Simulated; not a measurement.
All-electron atom: Bk5+ in [Xe] 4f14 5d10 5f6 6s1.5 6p6 7s0.5 (fractional occupations, a model configuration).

Calculated with a radial shooting solver on a logarithmic mesh with Libxc functionals: scalar-relativistic Kohn-Sham, LDA (Slater exchange, VWN5 correlation), spin-polarised, spherical densities, finite nucleus; open shells are filled with parallel spins first (spin-orbit coupling, left out, can overturn this in heavy ions); Fermi nuclear charge, rms radius 5.82 fm (estimated from 0.836 A^(1/3) + 0.57 fm).

Energy parts (eV):
total: -871483.61
kinetic: 1047719.45
electron-nucleus: -2221342.65
Hartree: 315801.32
exchange-correlation: -13661.73

Orbitals (lengths in bohr, moments of r in powers of bohr; r(max) is where P^2 peaks; r(90%) holds 90 % of the orbital's charge):
orbital  occ.  eigenvalue (eV)      <r>   <1/r>  r(90%)    r(max)
1s up       1        -132031.6  0.01261   135.1  0.0235  0.007367
1s down     1        -132031.5  0.01261   135.1  0.0235  0.007367
2s up       1        -25259.68  0.05288   31.90  0.0828   0.04447
2s down     1        -25259.59  0.05288   31.90  0.0828   0.04447
2p up       3        -20605.78  0.05001   25.85  0.0819   0.03858
2p down     3        -20605.70  0.05001   25.85  0.0819   0.03858
3s up       1        -6537.533   0.1366   11.70   0.201    0.1263
3s down     1        -6536.642   0.1366   11.70   0.201    0.1263
3p up       3        -5261.389   0.1420   10.02   0.213    0.1304
3p down     3        -5260.462   0.1420   10.02   0.213    0.1304
3d up       5        -4238.835   0.1295   9.235   0.200    0.1068
3d down     5        -4238.075   0.1295   9.235   0.200    0.1068
4s up       1        -1766.617   0.2940   5.128   0.420    0.2804
4s down     1        -1765.935   0.2941   5.127   0.420    0.2804
4p up       3        -1350.359   0.3190   4.446   0.460    0.3022
4p down     3        -1349.717   0.3190   4.446   0.460    0.3023
4d up       5        -961.6439   0.3300   4.015   0.487    0.3048
4d down     5        -960.9363   0.3299   4.015   0.487    0.3048
4f up       7        -560.9964   0.3214   3.678   0.495    0.2615
4f down     7        -560.0354   0.3213   3.679   0.494    0.2616
5s up       1        -455.6141   0.6006   2.359   0.846    0.5740
5s down     1        -452.7488   0.5993   2.367   0.844    0.5732
5p up       3        -322.9309   0.6780   2.020   0.962    0.6404
5p down     3        -319.4001   0.6762   2.028   0.960    0.6391
5d up       5        -191.3602   0.7822   1.700    1.13    0.7161
5d down     5        -187.2816   0.7803   1.706    1.13    0.7139
6s up       1        -118.1293    1.266   1.052    1.78     1.184
6s down   0.5        -114.3370    1.277   1.041    1.80     1.188
6p up       3         -82.9815    1.514  0.8600    2.14     1.395
6p down     3         -80.0570    1.533  0.8459    2.17     1.406
5f up       6         -69.6563    1.059   1.227    1.63    0.8713
5f down     0         -65.5013    1.071   1.218    1.66    0.8690
7s up     0.5         -44.9732    2.602  0.4954    3.62     2.488
7s down     0         -43.6348    2.634  0.4900    3.67     2.513

The highest occupied level is 7s up at -44.973 eV. The configuration is held as typed, so some empty levels lie below it. The density falls to 0.001 e/bohr^3 at r = 3.48 bohr.

The run behind this took 0.43 s (wall time) on one thread (processor not recorded).
